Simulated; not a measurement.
Mulliken charges of C$_{2}$H$_{3}$BClNO$_{2}$, SMILES `BOC(Cl)OC#N` from PBE/def2-TZVPP (PBE0-D4/def2-TZVP geometry).

```csv
atom,x (Å),y (Å),z (Å),charge (e)
B1,0.858,-1.798,-0.596,0.039
O2,-0.250,-1.009,-0.570,-0.132
C3,-0.337,0.059,0.269,0.207
Cl4,-1.638,-0.171,1.442,-0.068
O5,-0.632,1.167,-0.577,-0.125
C6,-0.580,2.324,-0.012,-0.058
N7,-0.530,3.377,0.453,-0.002
H8,0.834,-2.710,-1.359,0.023
H9,1.776,-1.543,0.129,0.006
H10,0.583,0.254,0.824,0.110
```

Q: By hand: the dipole of these point charges (1 e Å = 4.8032 D).

A: Σ q r = (0.316, -0.244, 0.142) e Å, of length 0.424 e Å = 2.04 D.

Q: How does the dipole of the full density compare? (An estimate is asked.)

A: The calculation gave: (0.280, -0.692, -0.064) e Å, 3.60 D; the point charges give 0.57 times that, at 39° from its direction.

Point charges leave out the atoms' own dipoles, such as those of lone pairs, and Mulliken's split depends on the basis, so the two needn't agree.

Wall times of runs on this molecule (10 atoms): PBE0-D4/def2-TZVPP single point, 3.9 s; PBE0-D4/def2-TZVP relaxation, 47 s; PBE0-D4/def2-TZVP vibrational analysis, 3.5 min. They ran on 4 threads of Arm Neoverse V2. The hosts were shared, so the times are rough. The program was a development build.
